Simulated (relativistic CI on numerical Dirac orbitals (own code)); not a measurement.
Method of calculation: Dirac-Coulomb-Breit CI, orbitals from a KLI potential per configuration, QED by a radiative potential, unscaled Slater integrals (own radial code, finite nucleus).

The strongest absorption lines from the ground level of an ion, among the configurations computed and to levels below about 278 eV (vacuum wavelength in nm, gf): 5.6417 (4.3), 5.9493 (7.6), 6.0123 (1.3), 7.1826 (15), 7.6710 (2.3), 7.8493 (1.8), 8.8961 (1.7), 9.1165 (1.4).

(1) Which ion is it?
A. Fm XXXI
B. Cf XXIX
C. Cm XXVII
D. Cm XXV

Results:

(1) C. Cm XXVII has 70 electrons and the ground level 5s²5p⁶5d² ³F2; the strongest line goes to 5s²5p⁶5d5f ³G°3. The pattern of lines fixes the number of electrons, and along that sequence the line energies rise steadily with the charge (about as its square where n changes within one kind of shell, about linearly where n is kept but much faster in heavy ions where fine structure, which grows about as Z⁴, sets the gap, and irregularly where shells cross), which fixes Z. Configurations outside the model, such as inner-shell arrays, can give stronger lines. At this charge energies of transitions that change n are usually good to better than 1 %, and those within a shell (Δn = 0) to a few per cent. Terms inside the open d or f shell come out 10 to 20 % too wide with unscaled integrals.

LS names give the leading component of a level, which can be under half, so a name can repeat, a term be missing and a line seem to break the LS rules.

Timing: the calculation behind this took 1.9 s (wall time) on one thread of Arm Neoverse V1. The host was shared with other jobs, which can slow a run.
